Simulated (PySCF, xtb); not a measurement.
3-(3-methylthiophen-2-yl)pyridine (C₁₀H₉NS), SMILES s1c(-c2cccnc2)c(C)cc1.

xtb with GFN2-xTB at its own geometry gives an orbital gap of 2.76 eV and a dipole moment of 1.83 D.

Coordinates come from a PBE0-D3(BJ)/def2-SVP optimisation. Other conformers were not sampled.

**Question.** What does B3LYP/def2-SVP in PySCF give? (An estimate is asked for; the answer gives what the named calculation found.)

**Answer.** gap 4.87 eV (levels -6.14 and -1.27 eV), dipole 1.91 D.
